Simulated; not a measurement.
CH7ClOSi2 can be A, `O[SiH2]C[SiH2]Cl`, or B, `[SiH3]CO[SiH2]Cl`.

Calculated with an electronic-structure code (gas phase, PBE0-D4/def2-TZVP geometries, no zero-point term in ΔE). CBS: MP2 limit from def2 TZ/QZ plus the TZ coupled-cluster correction, frozen cores. Functionals use def2-TZVPP. B3LYP here is the variant with VWN-RPA as its local correlation; programs differ in this. One conformer a species, not always the lowest.

A:

```xyz
12

O    -0.7312   -0.2441   -2.0236
Si   -0.8004   -1.1069   -0.6189
C    -0.2647   -0.0807    0.8490
Si    1.2215    0.9816    0.5084
Cl    1.9237    1.8021    2.2680
H    -1.4092    0.4108   -2.1922
H    -2.1771   -1.6261   -0.3868
H     0.1433   -2.2339   -0.8061
H    -0.0283   -0.7628    1.6741
H    -1.0855    0.5606    1.1867
H     2.3291    0.1872   -0.0734
H     0.8789    2.1120   -0.3853
```

B:

```xyz
12

Si   -1.5305   -0.6986   -1.3409
C    -0.6243    0.0531    0.1376
O     0.7794   -0.0907   -0.0590
Si    1.8936    0.5946    0.9132
Cl    1.7362   -0.1331    2.8292
H    -2.9941   -0.5454   -1.1217
H    -1.1929   -2.1391   -1.4609
H    -1.1389    0.0106   -2.5855
H    -0.8961    1.1120    0.2445
H    -0.9313   -0.4498    1.0627
H     1.6845    2.0588    1.0101
H     3.2144    0.2276    0.3706
```

Task: Which is lower in electronic energy at CCSD(T)/CBS, and by how much? (An estimate is asked.)

Result: Computed: A, by 114.1 kJ/mol.

Task: Give E(B) − E(A) in kJ/mol with B3LYP-D4, PBE0-D4, HF/def2-TZVPP, B3LYP, PBE-D4, ωB97M-V, CCSD/def2-TZVPP. (An estimate is asked.)

Result: Computed: B3LYP-D4 102.7, PBE0-D4 112.6, HF/def2-TZVPP 98.5, B3LYP 100.4, PBE-D4 107.8, ωB97M-V 111.5, CCSD/def2-TZVPP 109.6. None reverses the order clearly.

Largest T1 diagnostic: 0.011.

From PBE to PBE0 (25 % exact exchange), in def2-TZVPP and without D4, E(B) − E(A) moves by +5.0 kJ/mol. In def2-TZVPP, CCSD(T) changes the Hartree–Fock value by +11.8 kJ/mol (the triples alone add +0.7 kJ/mol) and MP2 changes it by +20.8 kJ/mol.

Wall times of runs on species here (12 atoms): PBE-D4/def2-TZVPP single point (2 runs), 3.4 to 3.7 s each; PBE0-D4/def2-TZVPP single point (2 runs), 5.5 s each; B3LYP-D4/def2-TZVPP single point (2 runs), 8.5 s each; wB97M-V/def2-TZVPP single point (2 runs), 17 to 19 s each; PBE0-D4/def2-TZVP relaxation (2 runs), 67 s to 3.7 min each; CCSD(T)/def2-TZVPP single point (2 runs), 4.1 to 5.1 min each. They ran on 4 threads of Arm Neoverse V1 or Arm Neoverse V2. The hosts were shared, and the program was a development build.
